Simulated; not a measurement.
Consider the isomerisation: `CC[SiH](O)O` → `C[SiH2]C(O)O`.

Gas-phase electronic energies from the program, PBE0-D4/def2-TZVP geometries. CCSD(T)/CBS adds triple-zeta CCSD(T) − MP2 to the extrapolated MP2 energy (def2 sets, frozen cores). Functionals use def2-TZVPP. B3LYP here is the variant with VWN-RPA as its local correlation; programs differ in this. One conformer a species, not always the lowest.

`CC[SiH](O)O`:

Z-matrix (Å, degrees):
```
C
C 1 1.527
H 1 1.093 2 111.6
H 1 1.092 2 111.1 3 120.4
H 1 1.094 2 111.4 3 -120.0
Si 2 1.859 1 113.7 3 179.2
H 2 1.096 1 110.7 3 57.7
H 2 1.097 1 110.2 3 -59.2
O 6 1.648 2 105.3 1 59.4
O 6 1.646 2 112.8 1 -177.9
H 6 1.485 2 112.8 1 -61.2
H 9 0.958 6 117.5 2 -173.1
H 10 0.958 6 117.5 2 -55.6
```

`C[SiH2]C(O)O`:

Cartesian coordinates in Å:
```
C -1.427 -1.362 0.002
Si -0.774 0.345 -0.377
C 0.934 0.567 0.450
O 1.334 1.900 0.280
O 1.882 -0.339 -0.077
H -2.358 -1.555 -0.534
H -0.698 -2.121 -0.291
H -1.624 -1.476 1.071
H -1.718 1.397 0.086
H -0.543 0.504 -1.842
H 0.886 0.304 1.515
H 2.171 2.024 0.743
H 1.936 -0.187 -1.027
```

```
             level  ΔE (kJ/mol)
             B3LYP        312.8
CCSD(T)/def2-TZVPP        320.9
    MP2/def2-QZVPP        339.4
      HF/CBS(def2)        335.8
```

(1) What does CCSD(T)/CBS give? (Best estimate.)

Largest T1 diagnostic among the species: 0.011.

Answers

(1) The calculation gave: +325.8 kJ/mol. The listed levels differ from it by -13.0, -4.9, 13.6, 10.0 kJ/mol.

From PBE to PBE0 (25 % exact exchange), in def2-TZVPP and without D4, ΔE moves by +13.3 kJ/mol.

CCSD(T)/CBS has its own doubt, a few kJ/mol and more with outer-core shells, so smaller differences from it don't rank the levels.

Wall times of runs on species here (13 atoms): PBE0-D4/def2-TZVPP single point (2 runs), 2.5 to 3.6 s each; PBE0-D4/def2-TZVP relaxation (2 runs), 22 to 37 s each; MP2/def2-QZVPP single point (2 runs), 21 to 43 s each; PBE0-D4/def2-TZVP vibrational analysis, 3.3 min; CCSD(T)/def2-TZVPP single point (2 runs), 2 to 5 min each. They ran on 4 threads of Intel Xeon Platinum 8488C (where recorded). Some hosts were shared with other jobs. The program was a development build.
